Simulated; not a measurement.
Frontier orbitals of `B[SiH2]SC#N`.

```json
{"atom": "B1", "x (Å)": "1.164", "y (Å)": "0.543", "z (Å)": "0.352"}
{"atom": "Si2", "x (Å)": "0.396", "y (Å)": "-0.391", "z (Å)": "-1.182"}
{"atom": "S3", "x (Å)": "-0.253", "y (Å)": "-0.857", "z (Å)": "0.968"}
{"atom": "C4", "x (Å)": "-1.682", "y (Å)": "0.039", "z (Å)": "0.989"}
{"atom": "N5", "x (Å)": "-2.672", "y (Å)": "0.630", "z (Å)": "1.041"}
{"atom": "H6", "x (Å)": "2.186", "y (Å)": "0.086", "z (Å)": "0.774"}
{"atom": "H7", "x (Å)": "0.788", "y (Å)": "1.634", "z (Å)": "0.646"}
{"atom": "H8", "x (Å)": "0.920", "y (Å)": "-1.678", "z (Å)": "-1.702"}
{"atom": "H9", "x (Å)": "-0.848", "y (Å)": "-0.006", "z (Å)": "-1.886"}
```

Charge 0, multiplicity 1. The geometry is a stationary point of PBE0-D4/def2-TZVP. It is one conformer, not always the lowest. Basis def2-TZVPP.

```tsv
functional	HOMO (eV)	LUMO (eV)	gap (eV)
LDA (SPW92)	-7.10	-2.93	4.17
PBE	-6.96	-2.70	4.26
revPBE	-6.91	-2.62	4.29
B97M-V	-7.23	-2.50	4.73
PBE0	-8.02	-1.86	6.16
BHLYP	-8.96	-0.93	8.03
ωB97M-V	-10.05	-0.02	10.03
HF	-10.41	1.32	11.73
```

Against PBE, PBE0 changes HOMO and LUMO by −1.06 and +0.84 eV, ωB97M-V by −3.09 and +2.68 eV. A gap of 4.26 eV thus becomes 10.03 eV for the same molecule, so an orbital gap means little without its functional.

Wall-clock times of runs on this molecule (9 atoms): PBE0-D4/def2-TZVPP single point, 5 s; B97M-V/def2-TZVPP single point, 15 s; wB97M-V/def2-TZVPP single point, 19 s; PBE0-D4/def2-TZVP relaxation, 55 s; PBE0-D4/def2-TZVP vibrational analysis, 3.3 min. They ran on 2 threads of Arm Neoverse V1. The hosts were shared with other jobs. The program was a development build.
